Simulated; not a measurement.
Reaction (redistribution): `OC[BH][AlH][SH]` + `CC(C)O[SiH3]` → `C[CH](C)[AlH][SH]` + `OCBO[SiH3]`

Computed with an electronic-structure code on PBE0-D4/def2-TZVP structures; ΔE is electronic, products minus reactants. CBS: MP2 limit from def2 TZ/QZ plus the TZ coupled-cluster correction, frozen cores. DFT in def2-TZVPP. One conformer a species, not always the lowest. Close contacts that the SMILES don't draw, and that count in the energies: B···O 1.69 Å in `OC[BH][AlH][SH]`.

CCSD(T)/CBS gives -2.20 eV.

Another level gave -2.24 eV. Which?
A. CCSD/def2-TZVPP
B. HF/def2-TZVPP
C. ωB97M-V/def2-TZVPP
D. r2SCAN-D4/def2-TZVPP

A. CCSD/def2-TZVPP -2.24, ωB97M-V -2.18, r2SCAN-D4 -2.11, HF/def2-TZVPP -2.62 eV.

Largest T1 diagnostic among the species: 0.013.

In def2-TZVPP, CCSD(T) changes the Hartree–Fock value by +0.46 eV (the triples alone add +0.08 eV) and MP2 changes it by +0.40 eV. The D4 term adds +0.06 eV with B3LYP and +0.03 eV with PBE0; it sums over pairs of atoms, weighted by their polarisabilities, and B3LYP, whose exchange is more repulsive, gets the larger term.

B3LYP here is the variant with VWN-RPA as its local correlation; programs differ in this.

CCSD(T)/CBS has its own doubt, a few kJ/mol and more with outer-core shells, so smaller differences from it don't rank the levels.

Wall-clock times of runs on species here (11 to 15 atoms): PBE0-D4/def2-TZVPP single point (4 runs), 2.8 to 4.7 s each; B97M-V/def2-TZVPP single point (3 runs), 7 to 15 s each; PBE0-D4/def2-TZVP relaxation (4 runs), 25 to 57 s each; CCSD(T)/def2-TZVPP single point (4 runs), 75 s to 17 min each. They ran on 4 threads of various AMD EPYC and Arm Neoverse processors. The hosts were shared, and the program was a development build.
